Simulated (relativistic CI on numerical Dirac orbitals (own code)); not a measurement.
What each ingredient does to the levels of Lr XXXV

Base calculation: Dirac-Coulomb-Breit CI, separate exchange-only KLI orbitals for each configuration, model QED (radiative potential, 1s self-energy scaled to tabulated hydrogen-like ionisation energies), unscaled Slater integrals.

Configuration list (outside the closed core [Kr] 4d10 4f14): 5s2 5p6 5d, 5s2 5p6 5f, 5s2 5p5 5d2, 5s2 5p6 5g, 5s2 5p6 6s, 5s2 5p5 5d 5f, 5s 5p6 5d2, 5s2 5p6 6p, 5s2 5p5 5d 5g, 5s 5p6 5d 5f, 5s2 5p6 6d, 5s2 5p5 5d 6s, 5p6 5d3, 5p5 5d4, 5p5 5d3 5f. Double excitations out of closed p, d and f shells are left out; levels of such configurations are missing from the list, as are those of other unlisted configurations, and high levels can miss mixing partners. These lack a partner that the ground configuration has and come out too high: 5s2 5p5 5d 5g, 5s2 5p5 5d 6s.

The lowest level and the first level of each name with at least 55 % of one term (blank where a level has no safe partner in the second run):

```tsv
Level	Base (cm⁻¹)	Shift (cm⁻¹)
5s2 5p6 5d 2D_3/2	0	0
5s2 5p6 5d 2D_5/2	197479	-197479
5s2 5p5 5d2 4D°_1/2	1083467	-112872
5s2 5p5 5d2 4G°_9/2	1275785	-276620
5s2 5p5 5d2 2H°_11/2	1302153	
5s2 5p5 5d2 2G°_9/2	1351926	
5s2 5p5 5d2 2F°_5/2	1400996	
5s2 5p5 5d2 4G°_11/2	1472780	
5s2 5p5 5d2 2P°_1/2	1474034	-424161
5s2 5p6 5f 2F°_7/2	1712172	-228836
5s2 5p6 6s 2S_1/2	1997272	
5s2 5p6 6p 2P°_1/2	2342588	
5s2 5p5 5d 5f 4G_5/2	2616779	-278280
5s2 5p5 5d 5f 4D_1/2	2685866	-298736
```

At this charge energies of transitions that change n are usually good to better than 1 %, and those within a shell (Δn = 0) to a few per cent.

(1) One thing was changed in a second run, which moved the levels as shown. Which?
A. QED terms removed
B. configuration mixing switched off
C. Breit term removed
D. non-relativistic limit

Answers

(1) D. Non-relativistic limit. Without relativity the fine structure collapses and s electrons lose their extra binding.

LS names give the leading component of a level, which can be under half, so a name can repeat, a term be missing and a line seem to break the LS rules.

Cost: of two timed runs behind this, the shorter needed 1.2 s of wall time and the longer 1.7 s, on one thread of Arm Neoverse V2. The hosts were shared with other jobs, which can slow a run.
